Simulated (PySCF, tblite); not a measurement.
Isomers of C8H11OP, one GFN2-xTB conformer each. Single-point energies are computed at PBE0/pcSseg-1 (PySCF, gas phase, no added dispersion term), electronic only.

Question: Rank them by PBE0/pcSseg-1 energy, lowest first (kcal/mol).
A. `[CH2:1]=[CH:2][CH2:3][p:4]1[cH:5][cH:6][c:7]([O:8][CH3:9])[cH:10]1` with C1–C2–C3–P4 109°, C2–C3–P4–C5 -77°, C6–C7–O8–C9 180°
B. `[CH:1]#[C:2][CH2:3][P@:4]1(=[O:5])[CH:6]=[C:7]([CH3:8])[CH2:9][CH2:10]1` with C2–C3–P4–O5 -179°, C3–P4–C6–C7 -100°, C6–C7–C9–C10 -15°, C7–C9–C10–P4 20°, C3–P4–C10–C9 92°
C. `[CH3:1][O:2][c:3]1[c:4]([CH3:5])[cH:6][cH:7][p:8][c:9]1[CH3:10]` with C1–O2–C3–C4 88°
D. `[CH2:1]=[CH:2][p:3]1[c:4]([CH3:5])[cH:6][cH:7][c:8]1[O:9][CH3:10]` with C1–C2–P3–C4 -122°, C7–C8–O9–C10 3°
E. `[CH3:1][C:2]1=[CH:3][P@@:4](=[O:5])([CH:6]2[CH2:7][CH2:8]2)[CH:9]=[CH:10]1` with C3–P4–C6–C7 -98°
F. `[CH3:1][C:2]#[C:3][P:4]1[CH2:5][CH2:6][C:7](=[O:8])[CH2:9][CH2:10]1` with C3–P4–C5–C6 -160°, P4–C5–C6–C7 65°, C5–C6–C7–O8 120°, C6–C7–C9–C10 60°

Answer: C (0.0), E (11.7), B (20.5), F (21.1), A (30.0), D (32.1).

Neighbours under 2.5 kcal/mol apart (C#CC[P@]1(=O)C=C(C)CC1 and CC#CP1CCC(=O)CC1; C=CCp1ccc(OC)c1 and C=Cp1c(C)ccc1OC) can change places with a better method, another conformer or zero-point energy. GFN2-xTB itself gives, in the same order: 10.1, 0.0, 9.0, 33.8, 39.6, 39.5. GFN2-xTB puts CC1=C[P@@](=O)(C2CC2)C=C1 lowest instead; measured from each level's own lowest isomer, the values differ by up to 12.7 kcal/mol (CC#CP1CCC(=O)CC1: 33.8 against 21.1).

Q: Which frontier levels, dipoles and rotational constants go with these structures?

A: 
| SMILES | HOMO (eV, PBE0/pcSseg-1) | LUMO (eV) | dipole (D) | A, B, C (MHz) |
| --- | --- | --- | --- | --- |
| COc1c(C)ccpc1C | -6.72 | -1.28 | 2.44 | 1559, 1139, 695.9 |
| CC1=C[P@@](=O)(C2CC2)C=C1 | -6.95 | -1.83 | 4.51 | 2458, 756.5, 725.9 |
| C#CC[P@]1(=O)C=C(C)CC1 | -7.33 | -0.38 | 4.58 | 1392, 1123, 803.6 |
| CC#CP1CCC(=O)CC1 | -6.79 | -0.50 | 2.86 | 2577, 559.1, 541.9 |
| C=CCp1ccc(OC)c1 | -6.26 | -1.06 | 1.57 | 2823, 594.1, 561.5 |
| C=Cp1c(C)ccc1OC | -5.75 | -0.71 | 1.66 | 1631, 950.5, 664.0 |

Q: What happens when harmonic zero-point energies from GFN2-xTB frequencies are added?

A: 
| SMILES | ZPE (kcal/mol) | electronic (kcal/mol) | with ZPE (kcal/mol) |
| --- | --- | --- | --- |
| COc1c(C)ccpc1C | 105.0 | 0.0 | 0.0 |
| CC1=C[P@@](=O)(C2CC2)C=C1 | 104.8 | 11.7 | 11.6 |
| C#CC[P@]1(=O)C=C(C)CC1 | 103.3 | 20.5 | 18.8 |
| CC#CP1CCC(=O)CC1 | 104.5 | 21.1 | 20.6 |
| C=CCp1ccc(OC)c1 | 103.6 | 30.0 | 28.6 |
| C=Cp1c(C)ccc1OC | 103.2 | 32.1 | 30.3 |

The zero-point energies span 1.8 kcal/mol. The order is unchanged.

Wall time of the runs with 21 atoms in the input, where recorded: PBE0/pcSseg-1 NMR shielding in PySCF (6 runs), 42 s to 2.9 min each. They ran on one thread of Arm Neoverse V2 or Intel Xeon Platinum 8581C (where recorded). Some hosts were shared with other jobs.
